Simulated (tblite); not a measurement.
C7H6FO (doublet state).
SMILES with atom numbers: `[OH:1][CH:2][c:3]1[cH:4][cH:5][cH:6][cH:7][c:8]1[F:9]` (hydrogens: H10 on O1; H11 on C2; H12 on C4; H13 on C5; H14 on C6; H15 on C7)

Structure optimised with GFN2-xTB, isolated species. This method treats the open shell by occupation alone, without spin polarisation.

(1) What internal coordinates does the optimisation give?

## Answers

(1) 
```json
{"bond": "O1–C2", "length (Å)": "1.342"}
{"bond": "C2–C3", "length (Å)": "1.388"}
{"bond": "C3–C4", "length (Å)": "1.425"}
{"bond": "C4–C5", "length (Å)": "1.370"}
{"bond": "C5–C6", "length (Å)": "1.394"}
{"bond": "C6–C7", "length (Å)": "1.391"}
{"bond": "C7–C8", "length (Å)": "1.369"}
{"bond": "C8–F9", "length (Å)": "1.368"}
{"bond": "C3–C8", "length (Å)": "1.422"}
{"bond": "O1–H10", "length (Å)": "0.969"}
{"bond": "C2–H11", "length (Å)": "1.079"}
{"bond": "C4–H12", "length (Å)": "1.079"}
{"bond": "C5–H13", "length (Å)": "1.080"}
{"bond": "C6–H14", "length (Å)": "1.078"}
{"bond": "C7–H15", "length (Å)": "1.079"}
```

A selection of angles:
```json
{"angle": "C2–O1–H10", "degrees": "110.7"}
{"angle": "O1–C2–C3", "degrees": "127.3"}
{"angle": "O1–C2–H11", "degrees": "112.5"}
{"angle": "C3–C2–H11", "degrees": "120.2"}
{"angle": "C2–C3–C4", "degrees": "120.1"}
{"angle": "C2–C3–C8", "degrees": "125.0"}
{"angle": "C4–C3–C8", "degrees": "115.0"}
{"angle": "C3–C4–C5", "degrees": "121.7"}
{"angle": "C3–C4–H12", "degrees": "117.7"}
{"angle": "C5–C4–H12", "degrees": "120.6"}
{"angle": "C4–C5–C6", "degrees": "121.0"}
{"angle": "C4–C5–H13", "degrees": "119.6"}
{"angle": "C6–C5–H13", "degrees": "119.4"}
{"angle": "C5–C6–C7", "degrees": "119.4"}
{"angle": "C5–C6–H14", "degrees": "120.6"}
{"angle": "C7–C6–H14", "degrees": "120.0"}
{"angle": "C6–C7–C8", "degrees": "119.5"}
{"angle": "C6–C7–H15", "degrees": "121.3"}
{"angle": "C8–C7–H15", "degrees": "119.2"}
{"angle": "C7–C8–F9", "degrees": "118.2"}
{"angle": "C3–C8–C7", "degrees": "123.4"}
{"angle": "C3–C8–F9", "degrees": "118.4"}
```

Torsions: O1–C2–C3–C4 180° (antiperiplanar); H10–O1–C2–C3 0° (synperiplanar).

H10 on O1 lies 1.96 Å from F9, 5 bonds away (angle at H 137°; Bondi radii sum to 2.67 Å). C7 (carbon bonded to 2 C and H) is planar (angles 121.3°, 119.5° and 119.2°, sum 360.0°, 0.00 Å off the plane of its three neighbours). C2 (carbon bonded to C, O and H) is planar (angles 127.3°, 120.2° and 112.5°, sum 360.0°, 0.00 Å off the plane of its three neighbours). C8 (carbon bonded to 2 C and F) is planar (angles 123.4°, 118.4° and 118.2°, sum 360.0°, 0.00 Å off the plane of its three neighbours). C5 (carbon bonded to 2 C and H) is planar (angles 121.0°, 119.6° and 119.4°, sum 360.0°, 0.00 Å off the plane of its three neighbours). C4 (carbon bonded to 2 C and H) is planar (angles 121.7°, 120.6° and 117.7°, sum 360.0°, 0.00 Å off the plane of its three neighbours). The 7 C–C bonds span 1.369 Å (C7–C8, aromatic) to 1.425 Å (C3–C4, aromatic), a spread of 0.056 Å.

Point group: Cs (tolerance 0.08 Å). Its GFN2-xTB frequencies are all real (lowest 102 cm⁻¹). Torsions: H–O1–C2–C3 0°, O1–C2–C3–C4 180°.

One conformer stands for the species.

All values are computed, not measured.

Wall time of the runs with 15 atoms in the input: GFN2-xTB geometry optimisation, 0.11 s; GFN2-xTB harmonic vibrations run, 0.41 s. They ran on one thread of Arm Neoverse V2. Each time covers all that its run computed. The hosts were shared with other jobs, which can slow a run.
